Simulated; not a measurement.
All-electron atom: Pa4+ in [Rn] 7p1 (not the ground configuration). All-electron calculation, Dirac Kohn-Sham, PBE, spin-unpolarised, spherical densities, finite nucleus; open shells fill j = l - 1/2 first; Fermi nuclear charge, rms radius 5.6995 fm. Program: a radial shooting solver on a logarithmic mesh with Libxc functionals.

X-ray form factor f0, the Fourier transform of the density (f0(0) = 87):

| sin(theta)/lambda (1/angstrom) | f0 (electrons) |
|---|---|
| 0.05 | 85.992 |
| 0.1 | 83.315 |
| 0.15 | 79.686 |
| 0.2 | 75.694 |
| 0.25 | 71.662 |
| 0.3 | 67.766 |
| 0.4 | 60.753 |
| 0.5 | 54.849 |
| 0.6 | 49.776 |
| 0.8 | 41.379 |
| 1 | 34.915 |
| 1.25 | 28.737 |
| 1.5 | 23.900 |
| 2 | 17.452 |

Timing: the run behind this needed 0.16 s on one thread of AMD EPYC 7R43. The host was shared, so the time is rough.
